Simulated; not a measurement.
## What each rung costs, and what it gives

Saddle point of CH$_{7}$BO$_{2}$, closed shell (CH₅BO ([BH2][O][CH3]) + H₂O → BH₃O ([BH2][OH]) + CH₄O ([CH3][OH]) (still joined by a long B–O bond); bonds formed: B1–O7, O2–H6; bonds broken: H6–O7; bonds weakened to dative contacts: B1–O2), PBE0-D4/def2-TZVP structure:

| atom | x (Å) | y (Å) | z (Å) |
| --- | --- | --- | --- |
| B1 | 0.1015 | 1.0397 | 0.3323 |
| O2 | 0.2254 | -0.4981 | 0.4125 |
| C3 | -0.8520 | -1.2983 | -0.0374 |
| H4 | -0.9320 | 1.3799 | -0.1803 |
| H5 | 0.4302 | 1.5714 | 1.3605 |
| H6 | 1.0697 | -0.0971 | -0.3987 |
| O7 | 1.2721 | 1.0452 | -0.7149 |
| H8 | -1.2311 | -0.9500 | -1.0030 |
| H9 | -0.5060 | -2.3292 | -0.1262 |
| H10 | -1.6621 | -1.2573 | 0.6929 |
| H11 | 2.0843 | 1.3939 | -0.3376 |

Barriers are electronic and count from the start structure reached by relaxing down the imaginary mode.

Basis: as named in each row; cores frozen in the correlated methods. B3LYP uses VWN-RPA correlation. Extrapolation: Hartree–Fock as exp(−7.88 √X), correlation as X^−2.97.

Times are rough, for one single point on 4 threads of a shared host (Arm Neoverse V1).

The estimate by CCSD(T) at an estimated basis limit (MP2 extrapolated from triple and quadruple zeta, plus CCSD(T) − MP2 in triple zeta) is 0.651 eV.

```tsv
method	basis	time (s)	barrier (eV)	method less estimate
HF	STO-3G	under 1	-0.001	-0.652
PBE-D4	STO-3G	under 1	-1.051	-1.702
SPW92	def2-SVP	under 1	-0.131	-0.782
B3LYP-D4	6-31G	under 1	0.420	-0.231
PBE-D4	def2-SVP	under 1	0.269	-0.382
PBE0-D4	def2-SVP	under 1	0.365	-0.286
SPW92	def2-TZVPP	under 1	0.080	-0.571
PBE-D4	def2-TZVPP	1	0.451	-0.200
BLYP-D4	def2-TZVPP	1	0.653	0.002
B3LYP-D4	def2-TZVPP	2	0.677	0.026
BHLYP-D4	def2-TZVPP	2	0.777	0.126
PBE0-D4	def2-TZVPP	2	0.516	-0.135
CAM-B3LYP-D4	def2-TZVPP	2	0.615	-0.036
wB97M-V	def2-SVP	3	0.444	-0.206
CCSD(T)	def2-SVP	3	0.590	-0.061
r2SCAN0-D4	def2-TZVPP	3	0.564	-0.087
r2SCAN-D4	def2-TZVPP	3	0.523	-0.128
B2PLYP	def2-TZVPP	3	0.661	0.010
PBE-QIDH	def2-TZVPP	3	0.546	-0.105
RPA on PBE	def2-TZVPP	4	0.606	-0.045
wB97X-V	def2-TZVPP	5	0.607	-0.044
wB97M-V	def2-TZVPP	6	0.620	-0.031
B97M-V	def2-TZVPP	6	0.708	0.057
MP2	def2-QZVPP	14	0.568	-0.083
CCSD(T)	def2-TZVPP	69	0.622	-0.029
```

All methods are single points on the PBE0-D4 structures; a negative value means that the method puts the saddle structure below the start.

The T1 diagnostic stays at or below 0.013.

Labels in which every atom is bracketed show which atoms are joined, not bond orders.
